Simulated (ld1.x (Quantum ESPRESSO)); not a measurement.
## palladium (Pd) ultrasoft: all-electron and pseudo phase curves

ld1.x (Quantum ESPRESSO) 7.5 input, shortened:

```
&input
   title='Pd', zed=46., rel=1, dft='PZ', iswitch=3,
   config='[Kr] 4d10 5s0 5p0'
 /
 &inputp
   pseudotype=3, tm=.true., lloc=-1, rcloc=3.20,
   nlcc=.true.,
   which_augfun='PSQ', rmatch_augfun_nc=.true.
 /
6
5S  1  0   0.00   0.00  2.30  3.10  0.0
5S  1  0   0.00   0.65  2.30  3.10  0.0
5P  2  1   0.00   0.00  2.80  3.25  0.0
5P  2  1   0.00   0.65  2.80  3.25  0.0
4D  3  2  10.00   0.00  1.15  1.50  0.0
4D  3  2   0.00   1.40  1.15  1.50  0.0
 &test
   configts(1)='4d10 5s0 5p0'
 /
```

The phase is arctan(r·u′/u) with u = r·R(r), unwrapped; energies in Ry, scanned from -2 to 5 Ry. A pole is an energy at which the radial function vanishes at the test radius. The pseudo phase is shifted by a multiple of π to meet the all-electron one at the reference energy, and phase errors are pseudo minus all-electron; the curves can meet again beyond the range given. Levels narrower than the energy grid can be missing from the lists of poles.

| channel | radius (bohr) | reference energy (Ry) | poles, all-electron | poles, pseudo | unbroken range about the reference energy with phases within 0.05 rad | phase error 1 Ry above the reference energy (rad) |
| --- | --- | --- | --- | --- | --- | --- |
| s | 3.54 | -0.27 | 0.40, 4.64 | 0.40, 3.67 | below 2.0 | -0.000 |
| p | 3.54 | -0.03 | 1.14 | 1.14, 4.53 | below 2.6 | -0.000 |
| d | 3.54 | -0.32 | -0.25, 2.60 | -0.25, 2.60 | below 4.3 | +0.001 |

Phases in the p channel:

| E (Ry) | all-electron | pseudo |
| --- | --- | --- |
| -2.00 | 1.360 | 1.359 |
| -1.52 | 1.324 | 1.323 |
| -1.04 | 1.262 | 1.261 |
| -0.56 | 1.120 | 1.120 |
| -0.08 | 0.496 | 0.496 |
| 0.40 | -1.157 | -1.157 |
| 0.88 | -1.495 | -1.495 |
| 1.36 | -1.619 | -1.619 |
| 1.84 | -1.714 | -1.716 |
| 2.32 | -1.850 | -1.865 |
| 2.80 | -2.260 | -2.447 |
| 3.28 | -3.910 | -4.219 |
| 3.76 | -4.439 | -4.552 |
| 4.24 | -4.577 | -4.664 |
| 4.72 | -4.643 | -4.742 |

Run time: the calculation behind this took 5.6 s on one thread (processor not recorded).
